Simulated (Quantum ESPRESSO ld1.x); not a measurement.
ld1.x (Quantum ESPRESSO 7.5) input

```
 &input
    zed=36.0,
    iswitch=1,
    rel=1,
    lsd=1,
    dft='PW',
    config='[Ar] 3d9.75 4s2 4p2 5p0.25 5s0 4d0',
    verbosity='high',
    prefix='ld1',
    max_out_wfc=37,
    file_charge='ld1.rho',
 /
```

Command: `OMP_NUM_THREADS=1 ld1.x < ld1.in > ld1.out`

It prints:

```
     Program LD1 v.7.5 starts

     --------------------------- All-electron run ----------------------------

     scalar relativistic calculation

     atomic number is 36.00
     dft =PW   lsd =1 sic =0 latt =0  beta=0.20 tr2=1.0E-14
     Exchange-correlation= PW
                           (   1   4   0   0   0   0   0)
     mesh =2025 r(mesh) = 100.33164 a.u. xmin = -8.00 dx = 0.00800
     1 Ry =  13.60569312 eV, c = 137.03599908

     n l     nl                  e(Ry)          e(Ha)          e(eV)
     1 0     1S 1( 1.00)   -1043.733006418    -521.866503209 -14200.7109877
     2 0     2S 1( 1.00)    -141.583641877     -70.791820938  -1926.3435826
     2 1     2P 1( 3.00)    -125.855498225     -62.927749113  -1712.3512867
     3 0     3S 1( 1.00)     -23.938365725     -11.969182863   -325.6980579
     3 1     3P 1( 3.00)     -18.923863540      -9.461931770   -257.4722800
     3 2     3D 1( 5.00)     -10.595622823      -5.297811411   -144.1607926
     4 0     4S 1( 1.00)      -5.638686426      -2.819343213    -76.7182371
     4 1     4P 1( 2.00)      -4.404679306      -2.202339653    -59.9287149
     5 1     5P 1( 0.25)      -1.858892586      -0.929446293    -25.2915221
     5 0     5S 1( 0.00)      -2.240658334      -1.120329167    -30.4857097
     4 2     4D 1( 0.00)      -2.648681921      -1.324340961    -36.0371534
     1 0     1S 2( 1.00)   -1043.714297456    -521.857148728 -14200.4564393
     2 0     2S 2( 1.00)    -141.550316420     -70.775158210  -1925.8901667
     2 1     2P 2( 3.00)    -125.822183427     -62.911091714  -1711.8980158
     3 0     3S 2( 1.00)     -23.885089450     -11.942544725   -324.9731973
     3 1     3P 2( 3.00)     -18.867836326      -9.433918163   -256.7099909
     3 2     3D 2( 4.75)     -10.532957180      -5.266478590   -143.3081831
     4 0     4S 2( 1.00)      -5.452807264      -2.726403632    -74.1892223
     4 1     4P 2( 0.00)      -4.220354819      -2.110177410    -57.4208525
     5 1     5P 2( 0.00)      -1.787804530      -0.893902265    -24.3243198
     5 0     5S 2( 0.00)      -2.157646428      -1.078823214    -29.3562752
     4 2     4D 2( 0.00)      -2.492449556      -1.246224778    -33.9115038

     final scf error:  6.7E-16 reached in  27 iterations

     Etot =   -5562.298367 Ry,   -2781.149183 Ha,  -75678.924638 eV
     Total magnetization:    2.50 Bohr mag.

     Ekin =    5688.204845 Ry,    2844.102423 Ha,   77391.969545 eV
     Encl =  -13279.805392 Ry,   -6639.902696 Ha, -180680.956897 eV
     Eh   =    2211.330134 Ry,    1105.665067 Ha,   30086.679197 eV
     Exc  =    -182.027954 Ry,     -91.013977 Ha,   -2476.616483 eV

     normalization and overlap integrals

     s(1S/1S) =  1.000000  <r> =   0.0415  <r2> =    0.0023  r(max) =   0.0271
     s(1S/2S) = -0.006435
     s(1S/3S) = -0.002509
     s(1S/4S) = -0.000971
     s(1S/5S) = -0.000496
     s(2S/2S) =  1.000000  <r> =   0.1838  <r2> =    0.0398  r(max) =   0.1539
     s(2S/3S) = -0.001490
     s(2S/4S) = -0.000561
     s(2S/5S) = -0.000285
     s(2P/2P) =  1.000000  <r> =   0.1602  <r2> =    0.0314  r(max) =   0.1230
     s(2P/3P) = -0.001211
     s(2P/4P) = -0.000422
     s(2P/5P) = -0.000217
     s(3S/3S) =  1.000000  <r> =   0.5297  <r2> =    0.3225  r(max) =   0.4679
     s(3S/4S) = -0.000344
     s(3S/5S) = -0.000171
     s(3P/3P) =  1.000000  <r> =   0.5388  <r2> =    0.3395  r(max) =   0.4642
     s(3P/4P) = -0.000279
     s(3P/5P) = -0.000141
     s(3D/3D) =  1.000000  <r> =   0.5486  <r2> =    0.3692  r(max) =   0.4084
     s(3D/4D) = -0.000173
     s(4S/4S) =  1.000000  <r> =   1.4101  <r2> =    2.2418  r(max) =   1.2719
     s(4S/5S) = -0.000090
     s(4P/4P) =  1.000000  <r> =   1.5679  <r2> =    2.7871  r(max) =   1.4000
     s(4P/5P) = -0.000072
     s(5P/5P) =  1.000000  <r> =   3.4053  <r2> =   12.9828  r(max) =   3.2690
     s(5S/5S) =  1.000000  <r> =   3.0311  <r2> =   10.2659  r(max) =   2.8993
     s(4D/4D) =  1.000000  <r> =   2.0291  <r2> =    4.7222  r(max) =   1.7656
     s(1S/1S) =  1.000000  <r> =   0.0415  <r2> =    0.0023  r(max) =   0.0271
     s(1S/2S) = -0.006435
     s(1S/3S) = -0.002509
     s(1S/4S) = -0.000975
     s(1S/5S) = -0.000486
     s(2S/2S) =  1.000000  <r> =   0.1838  <r2> =    0.0398  r(max) =   0.1539
     s(2S/3S) = -0.001490
     s(2S/4S) = -0.000563
     s(2S/5S) = -0.000279
     s(2P/2P) =  1.000000  <r> =   0.1602  <r2> =    0.0314  r(max) =   0.1230
     s(2P/3P) = -0.001211
     s(2P/4P) = -0.000421
     s(2P/5P) = -0.000213
     s(3S/3S) =  1.000000  <r> =   0.5296  <r2> =    0.3222  r(max) =   0.4679
     s(3S/4S) = -0.000345
     s(3S/5S) = -0.000168
     s(3P/3P) =  1.000000  <r> =   0.5385  <r2> =    0.3389  r(max) =   0.4642
     s(3P/4P) = -0.000278
     s(3P/5P) = -0.000138
     s(3D/3D) =  1.000000  <r> =   0.5473  <r2> =    0.3668  r(max) =   0.4084
     s(3D/4D) = -0.000168
     s(4S/4S) =  1.000000  <r> =   1.4107  <r2> =    2.2475  r(max) =   1.2617
     s(4S/5S) = -0.000088
     s(4P/4P) =  1.000000  <r> =   1.5760  <r2> =    2.8221  r(max) =   1.3889
     s(4P/5P) = -0.000070
     s(5P/5P) =  1.000000  <r> =   3.4756  <r2> =   13.5286  r(max) =   3.3217
     s(5S/5S) =  1.000000  <r> =   3.0832  <r2> =   10.6202  r(max) =   2.9461
     s(4D/4D) =  1.000000  <r> =   2.0781  <r2> =    4.9643  r(max) =   1.7941

     ------------------------ End of All-electron run ------------------------
```

Run on one thread of a shared host, so times are rough (Intel(R) Xeon(R) Processor @ 2.60GHz): 0.79 s of CPU time, 0.85 s wall, 27 iterations on 2025 mesh points.
